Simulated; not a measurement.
Values are calculated unless marked as measured or tabulated.
Ionisation ladder of astatine, from At XXIII to At XLIV. Each ion is in the ground configuration listed by NIST, and IE = E(next ion) - E(this ion). Level of theory: non-relativistic Kohn-Sham, TPSS, spin-polarised, spherical densities, point nucleus; open shells are filled with parallel spins first (spin-orbit coupling, left out, can overturn this in heavy ions); meta-GGA in the generalised Kohn-Sham scheme; relativity is left out, which matters for an element this heavy (a radial shooting solver on a logarithmic mesh with Libxc functionals).

species,configuration,E (hartree),"IE, Delta-SCF (eV)",-e(HOMO) (eV),HOMO,<r> HOMO (bohr),"IE, NIST (eV)",kind,error (eV)
At XXIII,[Kr] 4d10 4f14 5s2 5p1,-21084.6443,571.52,558.54,5p up,0.813,630,theory,-58.5
At XXIV,[Kr] 4d10 4f14 5s2,-21063.6414,643.28,629.89,5s,0.784,720,theory,-76.7
At XXV,[Kr] 4d10 4f14 5s1,-21040.0013,673.52,659.97,5s up,0.778,750,theory,-76.5
At XXVI,[Kr] 4d10 4f14,-21015.2497,856.07,829.89,4f,0.392,790,theory,+66.1
At XXVII,[Kr] 4d10 4f13,-20983.7898,909.14,882.43,4f down,0.387,860,theory,+49.1
At XXVIII,[Kr] 4d10 4f12,-20950.3793,963.27,936.03,4f down,0.382,920,theory,+43.3
At XXIX,[Kr] 4d10 4f11,-20914.9800,1018.4,990.67,4f down,0.377,990,theory,+28.4
At XXX,[Kr] 4d10 4f10,-20877.5544,1074.5,1046.3,4f down,0.373,1050,theory,+24.5
At XXXI,[Kr] 4d10 4f9,-20838.0664,1131.6,1102.9,4f down,0.368,1120,theory,+11.6
At XXXII,[Kr] 4d10 4f8,-20796.4808,1189.6,1160.4,4f down,0.364,1180,theory,+9.6
At XXXIII,[Kr] 4d10 4f7,-20752.7639,1264.3,1234.1,4f up,0.358,1250,theory,+14.3
At XXXIV,[Kr] 4d10 4f6,-20706.3035,1325.2,1294.6,4f up,0.354,1320,theory,+5.2
At XXXV,[Kr] 4d10 4f5,-20657.6017,1387.2,1356.1,4f up,0.351,1380,theory,+7.2
At XXXVI,[Kr] 4d10 4f4,-20606.6235,1450.1,1418.5,4f up,0.347,1450,theory,+0.1
At XXXVII,[Kr] 4d10 4f3,-20553.3349,1513.8,1481.8,4f up,0.343,1510,theory,+3.8
At XXXVIII,[Kr] 4d10 4f2,-20497.7026,1578.5,1546.0,4f up,0.340,1590,theory,-11.5
At XXXIX,[Kr] 4d10 4f1,-20439.6948,1644.0,1611.1,4f up,0.337,1650,theory,-6.0
At XL,[Kr] 4d10,-20379.2804,1959.7,1929.1,4d,0.362,1948,theory,+11.7
At XLI,[Kr] 4d9,-20307.2638,2021.0,1990.3,4d down,0.360,2007,theory,+14.0
At XLII,[Kr] 4d8,-20232.9935,2082.7,2051.8,4d down,0.358,2071,theory,+11.7
At XLIII,[Kr] 4d7,-20156.4564,2144.7,2113.6,4d down,0.356,2139,theory,+5.7
At XLIV,[Kr] 4d6,-20077.6415,2206.9,2175.7,4d down,0.353,2203,theory,+3.9

Reference values: NIST Atomic Spectra Database (exp. = measured, semi-emp. = semi-empirical, theory = theoretical value adopted there). The ionisation energy per charge of the ion left behind rises most, in proportion, at At XXVI ([Kr] 4d10 4f14), from 26.941 to 32.926 eV. Relativity is left out here, which matters for elements this heavy. Open shells are spherical and high-spin; term and fine-structure splittings are not resolved.

Cost: 23 timed runs behind this needed 0.14 to 0.23 s of wall time each (median 0.18 s), on one thread (processor not recorded).
